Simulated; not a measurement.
All values below come from frozen-core CCSD(T)/cc-pVQZ // PBE0-D3(BJ)/def2-TZVP run with an electronic-structure code. The geometry is that of the parent before the electron was removed.

Input:
```yaml
crystal:
  periodic: [false, false, false]
  atoms:
    - { symbol: C, position_ang: [1.148555, 0.477512, -0.076852] }
    - { symbol: C, position_ang: [0.102994, -0.118106, -0.059574] }
    - { symbol: S, position_ang: [-1.29837, -1.035745, 0.060875] }
    - { symbol: H, position_ang: [2.067923, 1.013078, -0.101721] }
    - { symbol: H, position_ang: [-2.021107, -0.336743, -0.833533] }
basis:
  gaussian: { orbitals: cc-pVQZ }
correlation:
  method: ccsd_t
total_charge: 1
magnetization:
  spin_polarized: true
  initial_magnetization: 1
```

Output:

```
WARN dft: RAYON_NUM_THREADS=2 ignored (pool sized by the plan → 2); use --threads N
Functional definition: HF
1355 factors; integrals over basis functions are off by at most 7.5e-4 eV
mean field evaluation 1: about -12896.7427 eV, gradient 2.7e1 eV
mean field evaluation 2: about -12896.7474 eV, gradient 2.7e1 eV
mean field evaluation 4: about -12900.7157 eV, gradient 2.9e0 eV
mean field evaluation 8: about -12900.8771 eV, gradient 4.1e-1 eV
mean field evaluation 16: about -12900.8994 eV, gradient 8.5e-5 eV
mean field evaluation 32: about -12898.8756 eV, gradient 8.4e0 eV
mean field evaluation 64: about -12900.8986 eV, gradient 1.6e-1 eV
mean field evaluation 96: about -12897.2263 eV, gradient 4.9e-2 eV
mean field evaluation 128: about -12896.1668 eV, gradient 7.5e-4 eV
mean field evaluation 160: about -12893.5620 eV, gradient 2.0e1 eV
mean field evaluation 192: about -12895.9956 eV, gradient 3.8e-3 eV
mean field -12900.89940194 eV, -474.0993084775 hartree, gradient 1.9e-6 eV, S^2 0.905486; 6 other end points of the search recorded, 0 dependent functions left out
determinant -12900.89940194 eV, -474.0993084775 hartree, with singles and doubles -12914.49678985 eV, -474.5990032665 hartree
determinant -12899.77343477 eV, -474.0579299475 hartree, with singles and doubles -12913.11482175 eV, -474.5482168757 hartree
7 core orbitals not correlated
reference -12900.89940194 eV, -474.0993084775 hartree; 8, 7 occupied and 214, 215 virtual orbitals, 1355 factors
second order -12.45370800 eV of doubles, -0.00000000 eV of singles
cycle   1  -13.27562240 eV  change    -1.2e0 eV  update   2.6e-2
cycle   2  -13.32936707 eV  change   -5.4e-2 eV  update   6.1e-3
cycle   3  -13.32469197 eV  change    4.7e-3 eV  update   3.1e-3
cycle   4  -13.32795915 eV  change   -3.3e-3 eV  update   1.5e-3
cycle   5  -13.32975675 eV  change   -1.8e-3 eV  update   8.7e-4
cycle   6  -13.33038545 eV  change   -6.3e-4 eV  update   3.7e-4
cycle   7  -13.33071011 eV  change   -3.2e-4 eV  update   1.8e-4
cycle   8  -13.33076047 eV  change   -5.0e-5 eV  update   1.1e-4
cycle   9  -13.33067887 eV  change    8.2e-5 eV  update   5.7e-5
cycle  10  -13.33064919 eV  change    3.0e-5 eV  update   2.7e-5
cycle  11  -13.33065000 eV  change   -8.1e-7 eV  update   9.1e-6
perturbative correction -0.74164883 eV, -0.0272550919 hartree
Total energy: -12914.97170077 eV, -474.6164559210 hartree
```

Cost: about 11 core-minutes (a rough figure).
